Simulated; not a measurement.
Consider the ligand exchange at the Si–C bond: `NC(F)([SiH3])[SiH3]` + `[OH][Cd][F]` → `[F][Cd][O][SiH3]` + `NC(F)[SiH3]`.

Gas-phase electronic energies from the program, PBE0-D4/def2-TZVP geometries. CCSD(T)/CBS adds triple-zeta CCSD(T) − MP2 to the extrapolated MP2 energy (def2 sets, frozen cores). Functionals use def2-TZVPP. B3LYP here is the variant with VWN-RPA as its local correlation; programs differ in this. Elements past krypton have def2 core potentials. For Cd outer-core shells are correlated without core-valence functions, which leaves a few kJ/mol of doubt a bond. Each species was taken in one conformer, which may not be the lowest.

```csv
level,ΔE (kcal/mol),difference from CCSD(T)/CBS
PBE-D4,-24.3,5.0
PBE0-D4,-27.4,1.9
B3LYP-D4,-28.8,0.5
r2SCAN,-28.7,0.6
PBE0,-28.5,0.8
MP2/def2-TZVPP,-30.8,-1.5
CCSD/def2-TZVPP,-31.8,-2.5
MP2/def2-QZVPP,-30.2,-0.9
SCS-MP2/def2-QZVPP,-31.7,-2.4
HF/CBS(def2),-39.4,-10.1
CCSD(T)/CBS,-29.3,0
```

Largest T1 diagnostic among the species: 0.017.

From PBE to PBE0 (25 % exact exchange), in def2-TZVPP and without D4, ΔE moves by −3.0 kcal/mol. The D4 term adds +2.0 kcal/mol with B3LYP and +1.1 kcal/mol with PBE0; it sums over pairs of atoms, weighted by their polarisabilities, and B3LYP, whose exchange is more repulsive, gets the larger term.

CCSD(T)/CBS has its own doubt, a few kJ/mol and more with outer-core shells, so smaller differences from it don't rank the levels.

Wall-clock times of runs on species here (4 to 13 atoms): PBE-D4/def2-TZVPP single point (4 runs), 1.4 to 3.3 s each; B3LYP-D4/def2-TZVPP single point (4 runs), 2.2 to 6 s each; PBE0-D4/def2-TZVP relaxation (4 runs), 12 to 31 s each; CCSD(T)/def2-TZVPP single point (4 runs), 13 s to 2.1 min each. They ran on 2 to 4 threads of various Arm Neoverse and Intel Xeon processors (where recorded). Some hosts were shared, so the times are rough. The program was a development build.
